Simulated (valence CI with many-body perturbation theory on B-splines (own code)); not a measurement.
# Forbidden lines of Hs XCIV

Computed by valence CI with perturbative core correlation (CI+MBPT): five valence electrons over a frozen Dirac-Fock core [Ne], radial functions for each j: 9 s, 9 p, 8 d, 6 f, 3 g, 1 h, with the one-electron correlation potential Σ1, the two-electron term Σ2, the three-electron term Σ3, Breit, model QED; selected CI, second order for the rest (own B-spline code, finite nucleus).

No measured spectrum was set against this ion. As an estimate, large intervals hold to a few tenths of a per cent, small ones and those within an open d or f shell to about a per cent. Among the levels kept, up to 620 cm⁻¹ of a level comes from second order outside the variational space, and about a tenth of that is noise between levels of different J, which matters for small intervals.

Lines 1 to 24 of 24 in falling wavelength, among levels below 3792.9 eV, chosen from the decays that carry over 1 % of a level's rate. Wavelengths and rates use the calculated energies. Electric multipoles are in the length gauge, E1 and E2 with the static RPA response of the core. S is in atomic units (e²a₀⁴ for E2 and M2, e²a₀⁶ for E3), for M1 in squared Bohr magnetons. Weak lines are less certain than strong ones. Lines between different terms over intervals too small for the method are left out, as are lines whose strength nearly cancels.

Levels are named by their leading jj configuration (3d3/2^4 stands for four electrons in 3d with j = 3/2), which in mixed levels can hold well under half, so a name can repeat and another be missing. Letters in brackets count levels of one name in rising energy.

| λ vac (nm) | Upper | Lower | Type | A (s⁻¹) | S (a.u.) |
| --- | --- | --- | --- | --- | --- |
| 2.677 | (3s^2 3p1/2 3p3/2 3d5/2) J=9/2 | (3s^2 3p1/2 3p3/2 3d3/2) J=7/2 | M1 | 5.53e+08 | 3.93e+00 |
| 0.5226 | (3s^2 3p1/2 3p3/2 3d5/2) J=7/2 [a] | (3s^2 3p1/2^2 3d5/2) J=5/2 | M1 | 6.57e+10 | 2.78e+00 |
| 0.5226 | (3s^2 3p1/2 3p3/2 3d5/2) J=7/2 [a] | (3s^2 3p1/2^2 3d5/2) J=5/2 | E2 | 1.04e+09 | 2.89e-05 |
| 0.5186 | (3s^2 3p1/2 3p3/2 3d5/2) J=9/2 | (3s^2 3p1/2^2 3d5/2) J=5/2 | E2 | 7.90e+09 | 2.65e-04 |
| 0.5178 | (3s^2 3p1/2 3p3/2 3d3/2) J=5/2 [a] | (3s^2 3p1/2^2 3d3/2) J=3/2 | M1 | 3.71e+10 | 1.15e+00 |
| 0.5178 | (3s^2 3p1/2 3p3/2 3d3/2) J=5/2 [a] | (3s^2 3p1/2^2 3d3/2) J=3/2 | E2 | 3.80e+09 | 7.58e-05 |
| 0.5176 | (3s^2 3p1/2 3p3/2 3d5/2) J=3/2 [a] | (3s^2 3p1/2^2 3d5/2) J=5/2 | M1 | 3.91e+10 | 8.04e-01 |
| 0.5164 | (3s^2 3p1/2 3p3/2 3d5/2) J=5/2 [a] | (3s^2 3p1/2^2 3d5/2) J=5/2 | M1 | 4.17e+10 | 1.28e+00 |
| 0.5159 | (3s^2 3p1/2 3p3/2^2) J=3/2 | (3s^2 3p1/2^2 3p3/2) J=3/2 | M1 | 1.13e+11 | 2.29e+00 |
| 0.5159 | (3s^2 3p1/2 3p3/2^2) J=3/2 | (3s^2 3p1/2^2 3p3/2) J=3/2 | E2 | 4.23e+09 | 5.52e-05 |
| 0.5141 | (3s^2 3p1/2 3p3/2 3d3/2) J=7/2 | (3s^2 3p1/2^2 3d3/2) J=3/2 | E2 | 8.88e+09 | 2.28e-04 |
| 0.5125 | (3s^2 3p1/2 3p3/2^2) J=5/2 | (3s^2 3p1/2^2 3p3/2) J=3/2 | M1 | 1.88e+10 | 5.63e-01 |
| 0.5125 | (3s^2 3p1/2 3p3/2^2) J=5/2 | (3s^2 3p1/2^2 3p3/2) J=3/2 | E2 | 1.50e+10 | 2.84e-04 |
| 0.5070 | (3s^2 3p1/2 3p3/2^2) J=1/2 | (3s^2 3p1/2^2 3p3/2) J=3/2 | M1 | 5.82e+10 | 5.62e-01 |
| 0.5070 | (3s^2 3p1/2 3p3/2^2) J=1/2 | (3s^2 3p1/2^2 3p3/2) J=3/2 | E2 | 1.12e+10 | 6.69e-05 |
| 0.5068 | (3s^2 3p1/2 3p3/2 3d5/2) J=3/2 [b] | (3s^2 3p1/2^2 3d5/2) J=5/2 | M1 | 3.65e+10 | 7.04e-01 |
| 0.3996 | (3s 3p1/2^2 3p3/2 3d3/2) J=5/2 [a] | (3s^2 3p1/2^2 3p3/2) J=3/2 | E2 | 1.42e+10 | 7.78e-05 |
| 0.3981 | (3s 3p1/2^2 3d3/2^2) J=3/2 | (3s^2 3p1/2^2 3d3/2) J=3/2 | E2 | 1.25e+10 | 4.45e-05 |
| 0.3972 | (3s 3p1/2^2 3p3/2 3d3/2) J=7/2 | (3s^2 3p1/2^2 3p3/2) J=3/2 | E2 | 2.31e+10 | 1.63e-04 |
| 0.3959 | (3s 3p1/2^2 3d3/2^2) J=5/2 | (3s^2 3p1/2^2 3d3/2) J=3/2 | E2 | 4.70e+10 | 2.45e-04 |
| 0.3913 | (3s 3p1/2^2 3d3/2^2) J=1/2 | (3s^2 3p1/2^2 3d3/2) J=3/2 | E2 | 3.48e+10 | 5.71e-05 |
| 0.3442 | (3s 3p1/2^2 3p3/2 3d5/2) J=7/2 [a] | (3s^2 3p1/2^2 3p3/2) J=3/2 | E2 | 4.57e+10 | 1.58e-04 |
| 0.3435 | (3s 3p1/2^2 3p3/2 3d5/2) J=3/2 [a] | (3s^2 3p1/2^2 3p3/2) J=3/2 | E2 | 8.82e+10 | 1.51e-04 |
| 0.3402 | (3s 3p1/2^2 3p3/2 3d5/2) J=1/2 | (3s^2 3p1/2^2 3p3/2) J=3/2 | E2 | 7.32e+10 | 5.95e-05 |

Time and hardware: the calculation behind this took 2.8 min on one thread of Arm Neoverse V1. The host was shared with other jobs.
